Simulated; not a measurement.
Species: the sulfur ion S4+. Configuration: [He] 2s2 2p4 3s2 3d2 (not the ground configuration).

Method: non-relativistic Kohn-Sham, r2SCAN, spin-polarised, spherical densities, point nucleus; open shells are filled with parallel spins first; meta-GGA in the generalised Kohn-Sham scheme; computed with a radial shooting solver on a logarithmic mesh with Libxc functionals.

Energy parts (eV):
part                      energy
total                 -10313.572
kinetic                10303.027
electron-nucleus      -23462.917
Hartree                 3439.339
exchange-correlation    -593.022

Orbitals (lengths in bohr, moments of r in powers of bohr; <r^-3> diverges for s and p1/2):
orbital  occ.  eigenvalue (eV)    <r^2>  <r^-3>   <1/r>      <r^4>
1s up       1        -2558.278  0.01270       -   15.56  0.0004161
1s down     1        -2552.159  0.01263       -   15.59  0.0004107
2s up       1        -327.4298   0.2450       -   3.233     0.1056
2s down     1        -315.5538   0.2486       -   3.198     0.1091
2p up       3        -276.8989   0.2064   92.67   3.146    0.08743
2p down     1        -262.9981   0.2120   90.82   3.114    0.09295
3s up       1         -78.7707    2.026       -   1.047      6.223
3s down     1         -74.5007    2.103       -   1.021      6.725
3p up       0         -65.2473    2.220   12.72  0.9770      7.770
3p down     0         -60.6965    2.320   12.05  0.9529      8.456
3d up       2         -45.3718    2.461   1.308  0.8437      10.81
3d down     0         -40.5235    2.561   1.183  0.8188      11.40
4s up       0         -29.5780    9.768       -  0.4678      134.2

The highest occupied level is 3d up at -45.372 eV. The configuration is held as typed, so some empty levels lie below it. The electron density at the nucleus is 2710 e/bohr^3.

The run behind this took 0.14 s of wall time on one thread (processor not recorded).
